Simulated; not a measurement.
System: GeH₃, charge 0, multiplicity 2. SMILES: [GeH3]

Atoms: Ge1, H2, H3, H4. Bonds: Ge1-H2, Ge1-H3, Ge1-H4.

Optimised bond lengths (Å) and angles (degrees) at several levels: PBE/def2-TZVP with the program; r2SCAN/def2-TZVP with the program; B3LYP-D3(BJ)/def2-TZVP with the program.

| coordinate | PBE/def2-TZVP | r2SCAN/def2-TZVP | B3LYP-D3(BJ)/def2-TZVP |
|---|---|---|---|
| Ge1-H2 | 1.551 | 1.535 | 1.543 |
| H2-Ge1-H3 | 110.9 | 111.4 | 110.7 |
